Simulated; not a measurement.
A made-up structure of CH5B2Cl, singlet:

```
9
angstrom
B -0.6541 1.1550 0.0484
C 0.1080 -0.0680 0.6304
B 0.5660 -0.9569 -0.5531
Cl -0.1367 -2.5361 -0.8230
H -0.0928 1.9092 -0.6926
H -1.8035 1.3517 0.3133
H -0.5460 -3.7683 -0.5345
H -0.4282 -0.6096 1.4082
H 1.3881 -0.6023 -1.3407
```

It is relaxed with PBE-D4/def2-SVP and then PBE0-D4/def2-TZVP. Atoms count as bonded within 1.22 times the sum of their covalent radii (H–H: 0.88 Å). The end point is not checked to be a true minimum.

Problem. Does its bonding change? (Judge from chemistry; the calculation decides.)

Solution. By the calculation: Yes. Formed: B1–B3, B3–H5; broken: B3–Cl4.

Where it ends: The first stage lowers the energy by 3.19 eV in 28 steps. It ends as a complex of CH₄B₂ ([H]1[BH]2[CH][BH]12) + HCl:
B1  (-0.766, 0.519, 0.052)
C2  (0.064, -0.398, 0.780)
B3  (0.846, 0.077, -0.326)
Cl4  (-1.174, -3.228, -1.132)
H5  (0.011, 0.898, -0.962)
H6  (-1.791, 1.094, -0.092)
H7  (-0.739, -2.155, -0.567)
H8  (0.095, -1.028, 1.650)
H9  (1.854, 0.096, -0.947)
(Å)

Labels in which every atom is bracketed show which atoms are joined, not bond orders.

For scale, one of the runs: PBE0-D4/def2-TZVP relaxation, 160 basis functions, launched by `dft run in.yaml --threads 2 --pin off --events-out ev --progress --plain --max-ram 4352MiB`. Hardware: 2 CPU threads of an Arm Neoverse V1, shared host. Wall time about 92 s.
